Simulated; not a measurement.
**Pulling the pair apart**

The pair of Cu⁺ (SMILES [Cu+], atom 1) and CH2O2 (SMILES OC=O, atoms 2–6), both closed shells, in one local arrangement (a lower one may exist), relaxed at PBE0-D4/def2-TZVP:

```
atom    x (Å)    y (Å)    z (Å)
 Cu1   0.2860   0.1083  -2.6261
  O2  -0.3059   0.0917   1.4216
  C3   0.1964  -0.2377   0.2830
  O4  -0.1523   0.2684  -0.7804
  H5  -0.9863   0.7824   1.3306
  H6   0.9621  -1.0131   0.3714
```

CH2O2 is shifted rigidly along the line between the mean atom positions of the two fragments (negative: closer). Counterpoise interaction energies in kJ/mol. Basis: def2-TZVPPD; cores frozen in the correlated methods. Filled d shells of the heavier atoms are correlated.

| shift (Å) | MP2 | PBE0-D4 | HF |
| --- | --- | --- | --- |
| -0.19 | -157.7 | -177.2 | -98.4 |
| -0.10 | -175.7 | -195.6 | -131.0 |
| 0.00 | -180.4 | -200.2 | -146.8 |
| 0.10 | -177.2 | -196.7 | -152.1 |
| 0.23 | -165.8 | -184.7 | -149.3 |
| 0.48 | -137.8 | -154.8 | -131.0 |
| 0.95 | -91.5 | -103.5 | -92.7 |
| 1.90 | -45.8 | -50.5 | -49.7 |

Task: What does CCSD(T) give at these shifts? (To be estimated.)

Result: Computed: -141.7, -164.6, -172.9, -172.3, -163.4, -137.8, -92.4, -46.2 kJ/mol. These are counterpoise interaction energies, counted from the two frozen fragments.

No T1 diagnostic of these runs exceeds 0.024. This choice of frozen cores biases the correlated bond energies of the heavy atoms.

For scale, one of the runs: CCSD(T)/def2-TZVPPD, 218 basis functions (an equivalent command: `dft run in.yaml --threads 4`). Time: 97 s of wall clock on 4 CPU threads; the host was shared. Peak host memory: 3.8 GiB.
